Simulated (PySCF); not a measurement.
Bis(difluoroboryl)methane, CH2B2F4.
Geometry (PBE0-D3(BJ)/def2-SVP, Å), atoms numbered from 1 in this order:
```
atom  x, y, z in Å
F1    -1.5063   -1.2049   -1.1100
B2    -1.2139   -0.1299   -0.4037
F3    -1.9269    0.9527   -0.6486
C4    -0.0543   -0.1265    0.6386
B5     1.2730    0.2271   -0.1011
F6     1.7447    1.4587   -0.1249
F7     1.9612   -0.6833   -0.7648
H8    -0.2560    0.6246    1.4147
H9     0.0370   -1.1356    1.0667
```

Jobs on this species (9 atoms, 54 electrons) with PySCF (density fitting). Hardware of each: an Arm Neoverse V2 with one thread (shared host). The host was shared with other jobs, so the times are rough. Peak memory is the resident size of the whole Python process, interpreter and libraries included.

```
                                                                 level and settings                                                          work  basis functions  SCF cycles  wall time  peak memory
    delta-SCF UKS SCAN, pcX-2 on the ionised atom, pcseg-1 elsewhere, spin-free X2C                                 ΔSCF core ionisation, 3 holes              139           ?          ?            ?
delta-SCF UKS SCAN, def2-TZVP on the ionised atom, pcseg-1 elsewhere, spin-free X2C                                 ΔSCF core ionisation, 3 holes              125           ?          ?            ?
      delta-SCF UKS HF, pcX-2 on the ionised atom, pcseg-1 elsewhere, spin-free X2C                                 ΔSCF core ionisation, 3 holes              139          41      7.5 s     0.51 GiB
    delta-SCF UKS SCAN, pcX-1 on the ionised atom, pcseg-1 elsewhere, spin-free X2C                                 ΔSCF core ionisation, 3 holes              118          48      8.2 s     0.51 GiB
                                                 PBE0-D3(BJ)/def2-SVP, grid level 1  geometry optimisation from a GFN2-xTB start shaken at random              108          68       34 s     0.45 GiB
   delta-SCF UKS B3LYP, pcX-2 on the ionised atom, pcseg-1 elsewhere, spin-free X2C                                 ΔSCF core ionisation, 3 holes              139          46       13 s     0.53 GiB
 delta-SCF UKS SCAN, pcX-2 on the ionised atom, pcseg-1 elsewhere, non-relativistic                                 ΔSCF core ionisation, 3 holes              139          49      9.9 s     0.51 GiB
    delta-SCF UKS PBE0, pcX-2 on the ionised atom, pcseg-1 elsewhere, spin-free X2C                                 ΔSCF core ionisation, 3 holes              139          45       13 s     0.51 GiB
     delta-SCF UKS PBE, pcX-2 on the ionised atom, pcseg-1 elsewhere, spin-free X2C                                 ΔSCF core ionisation, 3 holes              139          49      6.6 s     0.51 GiB
```

Task: Fill in the missing figures.

Result: 
- delta-SCF UKS SCAN, pcX-2 on the ionised atom, pcseg-1 elsewhere, spin-free X2C; ΔSCF core ionisation, 3 holes: 10 s, 0.46 GiB, 51 SCF cycles
- delta-SCF UKS SCAN, def2-TZVP on the ionised atom, pcseg-1 elsewhere, spin-free X2C; ΔSCF core ionisation, 3 holes: 9.3 s, 0.51 GiB, 48 SCF cycles

Task: What do all jobs in the table cost together?

Result: About 1.9 min; the longest takes about 30 % of that, and about 5.2 times as long as the shortest.
